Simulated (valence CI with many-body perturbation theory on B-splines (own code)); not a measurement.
# Lr³⁸⁺: what each term of the Hamiltonian does

Computed by relativistic CI+MBPT: five valence electrons over a frozen Dirac-Fock core [Kr] 4d10 4f14, radial functions for each j: 9 s, 9 p, 8 d, 6 f, 3 g, 1 h, with the one-electron correlation potential Σ1 (screened to all orders), the two-electron term Σ2, the three-electron term Σ3, Breit, model QED; selected single and double excitations, second order for the rest (own B-spline code, finite nucleus).

No measured spectrum was set against this ion. As an estimate, large intervals hold to a few tenths of a per cent, small ones and those within an open d or f shell to about a per cent. The list stops below the first excitations out of the core.

Each rung adds one term. CI alone is the Dirac-Coulomb CI over the frozen core; QED comes last and gives the full result, which names the levels. Energies are above (5s^2 5p1/2^2 5p3/2) J=3/2 on the same rung, in eV.

Levels are named by their leading jj configuration (3d3/2^4 stands for four electrons in 3d with j = 3/2), which in mixed levels can hold well under half, so a name can repeat and another be missing.

| Level | CI alone |
| --- | --- |
| (5s^2 5p1/2^2 5d3/2) J=3/2 | 139.96 |
| (5s^2 5p1/2 5p3/2^2) J=3/2 | 145.38 |
| (5s^2 5p1/2 5p3/2^2) J=5/2 | 149.48 |
| (5s^2 5p1/2 5p3/2^2) J=1/2 | 154.89 |
| (5s^2 5p1/2^2 5d5/2) J=5/2 | 172.17 |
| (5s 5p1/2^2 5p3/2^2) J=5/2 | 237.19 |
| (5s 5p1/2^2 5p3/2^2) J=1/2 | 249.06 |
| (5s 5p1/2^2 5p3/2^2) J=3/2 | 250.48 |

Task: What do these energies become with core correlation, Breit and QED?

Result: (5s^2 5p1/2^2 5d3/2) J=3/2 139.72 (-0.240); (5s^2 5p1/2 5p3/2^2) J=3/2 145.52 (+0.139); (5s^2 5p1/2 5p3/2^2) J=5/2 149.47 (-0.015); (5s^2 5p1/2 5p3/2^2) J=1/2 154.72 (-0.170); (5s^2 5p1/2^2 5d5/2) J=5/2 171.29 (-0.877); (5s 5p1/2^2 5p3/2^2) J=5/2 237.10 (-0.088); (5s 5p1/2^2 5p3/2^2) J=1/2 248.40 (-0.662); (5s 5p1/2^2 5p3/2^2) J=3/2 249.34 (-1.134).

Task: How does the ionisation energy move along the ladder, and which term matters most?

Result: CI alone 1396.2, + Σ1 1398.6, + Σ2 1399.6, + Σ3 1399.4, + Breit 1398.2, + QED 1398.0 eV. The largest step is Σ1, 2.3 eV. NIST lists 1410 ± 70 eV (theoretical).

Time and hardware: the run behind this needed 2.3 min (wall time) on one thread of Arm Neoverse V2. The host was shared with other jobs, which can slow a run.
